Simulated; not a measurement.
All-electron atom: Eu2+ in [Xe] 4f7 (the NIST ground configuration). All-electron calculation, Dirac Kohn-Sham, PBE, spin-unpolarised, spherical densities, point nucleus; open shells fill j = l - 1/2 first. Program: a radial shooting solver on a logarithmic mesh with Libxc functionals.

Normalised radial functions P(r) = r R(r) (large component), r in bohr:

```
   r/bohr * 4f5/2, o 4f7/2 (the largest magnitude, 1.02, reaches the edge; | marks zero, & curves that meet)
 0.001054 &
 0.001395 &
 0.001846 &
 0.002443 &
 0.003232 &
 0.004276 &
 0.005658 &
 0.007486 &
 0.009905 &
  0.01311 &
   0.0172 &
  0.02276 &
  0.03012 &
  0.03985 &
  0.05272 |&
  0.06976 |&
   0.0923 |  &
   0.1221 |     &
   0.1616 |           &
   0.2138 |                    &
   0.2829 |                                &
   0.3743 |                                            &
   0.4952 |                                                    o*
   0.6553 |                                                      &
    0.867 |                                                &
    1.147 |                                     &
    1.518 |                          &
    2.008 |                &
    2.657 |        *o
    3.516 |   *o
    4.652 | &
```

4f5/2: eigenvalue -16.299 eV, 0 radial nodes, <r> = 0.951 bohr, 90 % of the charge inside 1.67 bohr. 4f7/2: eigenvalue -15.682 eV, 0 radial nodes, <r> = 0.968 bohr, 90 % of the charge inside 1.71 bohr.

Cost: the calculation behind this took 0.15 s of wall time on one thread of Arm Neoverse V2. The host was shared with other jobs.
